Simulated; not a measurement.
Reactions of `CO[SiH2][AlH][CH3]`.

Computed with an electronic-structure code on PBE0-D4/def2-TZVP structures; ΔE is electronic, products minus reactants. CBS: MP2 limit from def2 TZ/QZ plus the TZ coupled-cluster correction, frozen cores. This one scheme is used for every species. Triplets are unrestricted, without spin–orbit coupling. For Br outer-core shells are correlated without core-valence functions, which leaves a few kJ/mol of doubt a bond. Scalar relativity is left out up to krypton. One conformer a species, not always the lowest. Close contacts that the SMILES don't draw, and that count in the energies: Br···Al 2.67 Å in `[CH3][AlH][SiH2]Br`.

(1) Order these by ΔE at CCSD(T)/CBS, lowest first. (Best estimate.)
A. `CO[SiH2][AlH][CH3]` + H₂ → `[CH3][AlH][SiH3]` + CH₃OH
B. `CO[SiH2][AlH][CH3]` + `[SiH3]S` → `CO[SiH2]S[SiH3]` + `[CH3][AlH2]`
C. `CO[SiH2][AlH][CH3]` → `CO[SiH2][AlH2]` + `[CH2]` (triplet)
D. `CO[SiH2][AlH][CH3]` + silanol → `[CH3][AlH][O][SiH3]` + `CO[SiH3]`
E. `CO[SiH2][AlH][CH3]` + HBr → `[CH3][AlH][SiH2]Br` + CH₃OH
F. `CO[SiH2][AlH][CH3]` → `CO[CH2][AlH][SiH3]`

Largest T1 diagnostic: 0.012, for `CO[CH2][AlH][SiH3]`.

Answers

(1) D (-177.8 kJ/mol), B (-86.1 kJ/mol), E (-26.5 kJ/mol), A (+54.2 kJ/mol), F (+177.6 kJ/mol), C (+476.9 kJ/mol).

Wall-clock times of runs on species here (2 to 14 atoms): PBE0-D4/def2-TZVP relaxation (15 runs), 0.15 s to 1.7 min each; PBE0-D4/def2-TZVP vibrational analysis (12 runs), 0.15 s to 3.7 min each. They ran on 2 to 4 threads of various AMD EPYC and Arm Neoverse processors (where recorded). Some hosts were shared, and the program was a development build.
